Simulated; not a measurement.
Abridged output of a molecular run:

```
Functional definition: HF
772 factors; integrals over basis functions are off by at most 7.4e-4 eV
mean field evaluation 1: about -57441.5228 eV, gradient 3.7e1 eV
mean field evaluation 2: about -57441.5795 eV, gradient 3.7e1 eV
mean field evaluation 4: about -57444.2011 eV, gradient 2.4e0 eV
mean field evaluation 8: about -57444.2279 eV, gradient 2.3e-1 eV
mean field -57444.22804786 eV, -2111.0364436625 hartree, gradient 2.0e-6 eV, S^2 0.000000; 0 other end points of the search recorded, 0 dependent functions left out
12 core orbitals not correlated: weight in the atoms' cores, before any rotation towards them, 1.000 or more for the frozen orbitals, at most 0.000 for the correlated occupied ones
reference -57444.22804786 eV, -2111.0364436625 hartree; 15, 15 occupied and 52, 52 virtual orbitals, 772 factors
second order -18.47503598 eV of doubles, -0.00000000 eV of singles
cycle   1  -17.65901307 eV  change    8.2e-1 eV  update   1.4e-1
cycle   2  -18.39017806 eV  change   -7.3e-1 eV  update   4.9e-2
cycle   3  -18.55510255 eV  change   -1.6e-1 eV  update   2.3e-2
cycle   4  -18.53342129 eV  change    2.2e-2 eV  update   4.0e-3
cycle   5  -18.53487111 eV  change   -1.4e-3 eV  update   1.5e-3
cycle   6  -18.53549539 eV  change   -6.2e-4 eV  update   4.3e-4
cycle   7  -18.53507521 eV  change    4.2e-4 eV  update   1.8e-4
cycle   8  -18.53503339 eV  change    4.2e-5 eV  update   7.7e-5
cycle   9  -18.53506684 eV  change   -3.3e-5 eV  update   4.1e-5
cycle  10  -18.53506226 eV  change    4.6e-6 eV  update   1.9e-5
perturbative correction -0.66870700 eV, -0.0245745290 hartree
Total energy: -57463.43181712 eV, -2111.7421691662 hartree
```

Its atoms:

```xyz
5

O     1.878   -1.870    0.438
C     1.134   -1.120   -0.027
O     0.388   -0.367   -0.498
Ga   -1.500    1.455    0.827
H    -1.900    1.902   -0.740
```

**Question.** Which basis set was used?
A. cc-pV(Q+d)Z
B. cc-pV(T+d)Z
C. def2-SVP
D. def2-QZVPP

**Answer.** C. It gives 79 functions.

**Question.** Write the keys of the input that set method, charge and spin (a neutral closed shell needs none for the last two).

**Answer.** 
```yaml
correlation: {method: ccsd_t}
```

Wall-clock time of a run on this molecule (5 atoms): CCSD(T)/def2-SVP single point, 2.7 s. It ran on 2 threads of Arm Neoverse V1. The host was shared, and the program was a development build.
